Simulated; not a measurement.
As III, configuration [Ar] 3d10 4s2 4p1 (the NIST ground configuration).

All-electron calculation, Dirac Kohn-Sham, AM05, spin-unpolarised, spherical densities, finite nucleus; open shells are shared between the two j in proportion to 2j + 1; Fermi nuclear charge, rms radius 4.0968 fm. Program: a radial shooting solver on a logarithmic mesh with Libxc functionals.

Energy parts (hartree):
| part | energy |
|---|---|
| total | -2257.03205 |
| kinetic | 2307.31243 |
| electron-nucleus | -5427.38454 |
| Hartree | 943.24076 |
| exchange-correlation | -80.20069 |

Orbitals (lengths in bohr, moments of r in powers of bohr; <r^-3> diverges for s and p1/2; r(90%) holds 90 % of the orbital's charge):
1s1/2: occ. 2; eigenvalue (hartree) -430.6345; r(90%) 0.0814; <1/r> 33.43; <r> 0.04555
2s1/2: occ. 2; eigenvalue (hartree) -55.32002; r(90%) 0.314; <1/r> 7.406; <r> 0.2028
2p1/2: occ. 2; eigenvalue (hartree) -49.53947; r(90%) 0.286; <1/r> 7.375; <r> 0.1748
2p3/2: occ. 4; eigenvalue (hartree) -48.19897; <r^-3> 1062; r(90%) 0.291; <1/r> 7.160; <r> 0.1785
3s1/2: occ. 2; eigenvalue (hartree) -7.75179; r(90%) 0.895; <1/r> 2.393; <r> 0.5990
3p1/2: occ. 2; eigenvalue (hartree) -5.80960; r(90%) 0.937; <1/r> 2.271; <r> 0.6103
3p3/2: occ. 4; eigenvalue (hartree) -5.62482; <r^-3> 147.6; r(90%) 0.953; <1/r> 2.219; <r> 0.6210
3d3/2: occ. 4; eigenvalue (hartree) -2.29461; <r^-3> 17.37; r(90%) 1.13; <1/r> 1.921; <r> 0.6725
3d5/2: occ. 6; eigenvalue (hartree) -2.26768; <r^-3> 16.85; r(90%) 1.13; <1/r> 1.907; <r> 0.6771
4s1/2: occ. 2; eigenvalue (hartree) -1.22885; r(90%) 2.66; <1/r> 0.7303; <r> 1.806
4p1/2: occ. 0.333333; eigenvalue (hartree) -0.84264; r(90%) 3.16; <1/r> 0.6146; <r> 2.117
4p3/2: occ. 0.666667; eigenvalue (hartree) -0.82765; <r^-3> 12.07; r(90%) 3.21; <1/r> 0.6048; <r> 2.148
4d3/2: occ. 0; eigenvalue (hartree) -0.36154; <r^-3> 0.6955; r(90%) 5.21; <1/r> 0.3754; <r> 3.413
4d5/2: occ. 0; eigenvalue (hartree) -0.36049; <r^-3> 0.6820; r(90%) 5.23; <1/r> 0.3743; <r> 3.424
5s1/2: occ. 0; eigenvalue (hartree) -0.38611; r(90%) 6.29; <1/r> 0.2998; <r> 4.387

The highest occupied level is 4p3/2 at -22.522 eV. The electron density at the nucleus is 3.543e+04 e/bohr^3. Summed over all electrons, <r^2> = 22.24 bohr^2, which gives a Langevin (diamagnetic) susceptibility term of -17.6 x 10^-6 cm^3/mol. The density falls to 0.001 e/bohr^3 at r = 3.56 bohr. For comparison, the ionisation energy in NIST's Atomic Spectra Database is 28.35 eV (measured). In exact Kohn-Sham theory the highest level is minus the ionisation energy, but local and semilocal functionals leave it too shallow, through self-interaction and a potential that decays too fast; potentials with the right tail come closer.

Beside tabulated values, note that spin-unpolarised runs miss the spin-polarisation part of the exchange energy of open shells.

The run behind this took 0.11 s (wall time) on one thread (processor not recorded).
